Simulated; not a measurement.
Reactions of C₂H₄OSe (`CC(=O)[SeH]`).

Isolated molecules relaxed with PBE0-D4/def2-TZVP; ΔE leaves out vibrations. CBS: MP2 limit from def2 TZ/QZ plus the TZ coupled-cluster correction, frozen cores. This one scheme is used for every species. For Ge, Se outer-core shells are correlated without core-valence functions, which leaves a few kJ/mol of doubt a bond. Scalar relativity is left out up to krypton. Each species was taken in one conformer, which may not be the lowest.

Q: Order these by ΔE at CCSD(T)/CBS, lowest first. (An estimate is asked.)
A. `CC(=O)[SeH]` + `OBCCl` → `COBCCl` + `O=C[SeH]`
B. `CC(=O)[SeH]` + `[SiH3]BCl` → `[SiH3]B(Cl)[SeH]` + acetaldehyde
C. `CC(=O)[SeH]` + silanol → `O=C([SeH])O[SiH3]` + CH₄
D. `CC(=O)[SeH]` + `CN[SiH2]CCl` → `ClC[SiH2][SeH]` + `CNC(C)=O`
E. `CC(=O)[SeH]` + CH₃NH₂ → `CNC(C)=O` + H₂Se
F. `CC(=O)[SeH]` + `[OH][GeH2][SeH]` → `C[Se][GeH2][OH]` + `O=C[SeH]`
G. `CC(=O)[SeH]` + H₂ → `O=C[SeH]` + CH₄
H. `CC(=O)[SeH]` + `FC[SiH3]` → `FC([SiH3])[SeH]` + acetaldehyde

A: B (-0.96 eV), D (-0.68 eV), E (-0.55 eV), G (-0.36 eV), C (-0.24 eV), H (+0.30 eV), F (+0.38 eV), A (+0.99 eV).

Largest T1 diagnostic: 0.015, for `O=C[SeH]`.

Wall-clock times of runs on species here (2 to 13 atoms): PBE0-D4/def2-TZVP relaxation (20 runs), 0.15 s to 3.8 min each; PBE0-D4/def2-TZVP vibrational analysis (12 runs), 0.15 s to 2.4 min each. They ran on 2 to 4 threads of various AMD EPYC and Arm Neoverse processors (where recorded). Some hosts were shared with other jobs. The program was a development build.
